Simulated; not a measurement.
The numbers below are computed, except where a source is named.
Task: Ionisation of Am3+, [Rn] 5f6, to Am4+, [Rn] 5f5, under several functionals. Dirac Kohn-Sham, spin-unpolarised, spherical densities, point nucleus; open shells are shared between the two j in proportion to 2j + 1; a radial shooting solver on a logarithmic mesh with Libxc functionals. Known Delta-SCF values: HCTH/407 37.484 eV. What does BP86 give, and what is its highest occupied eigenvalue?

Result: 36.781 eV by Delta-SCF; the 5f7/2 eigenvalue is -28.836 eV. NIST: 36.8 eV (semi-empirical).

Beside tabulated values, note that spin-unpolarised runs miss the spin-polarisation part of the exchange energy of open shells.

Time and hardware: 10 timed runs behind this took 0.2 to 0.22 s of wall time each (median 0.21 s), on one thread (processor not recorded).
